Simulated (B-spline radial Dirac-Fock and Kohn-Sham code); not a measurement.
# Ionisation of each subshell: U⁸³⁺

System: uranium as U⁸³⁺, configuration 1s2 2s2 2p5; nuclear rms radius 5.8571 fm (A = 238).

Input file task.json (cfg lists n, l and occupation; rrms is the nuclear radius in fm):

```json
{"items": [{
  "Z": 92,
  "q": 83,
  "cfg": [[1, 0, 2], [2, 0, 2], [2, 1, 5]],
  "A": 238,
  "rrms": 5.8571,
  "do": ["binding"]
}]}
```

Command: `python xray_run.py task.json out`

Level of theory: Dirac-Fock energy differences between relaxed states, corrected for Breit and QED terms; a B-spline atomic structure program. The model has no electron correlation. Energies are counted from the vacuum level.

All terms are in eV, carry their sign (relaxation lowers the binding energy) and add up to the binding energy; ⟨r⟩ is the mean radius of the orbital in the initial state.

| subshell | −ε (Koopmans) | relaxation | Breit | self-energy | vacuum polarisation | binding energy | ⟨r⟩ (bohr) |
| --- | --- | --- | --- | --- | --- | --- | --- |
| K | 125655.0 | -24.62 | -441.11 | -343.92 | 85.69 | 124931.0 | 0.014 |
| L1 | 30367.3 | -2.73 | -52.92 | -58.98 | 14.08 | 30266.8 | 0.056 |
| L2,3 | 27092.0 | -3.25 | -58.17 | -6.58 | 0.47 | 27024.5 | 0.055 |

For the deepest level, K (1s), the Breit terms make up -0.353 % of the binding energy, QED -0.207 % and orbital relaxation -0.020 %.

Going to the tabulated ground configuration of the next ion removes an electron from L2,3 (2p), computed at 27024.5 eV. NIST lists 25680 ± 190 eV as the ionisation energy of this species (theoretical), -1344.46 eV from the computed value. Where a p, d or f shell is open in either ion the computed value averages over both j values and all terms, while the table refers to the lowest levels; that difference holds spin-orbit splitting (largest in heavy or highly charged ions), term energies where several electrons share open shells, and correlation, and it can reach 10 % or more.
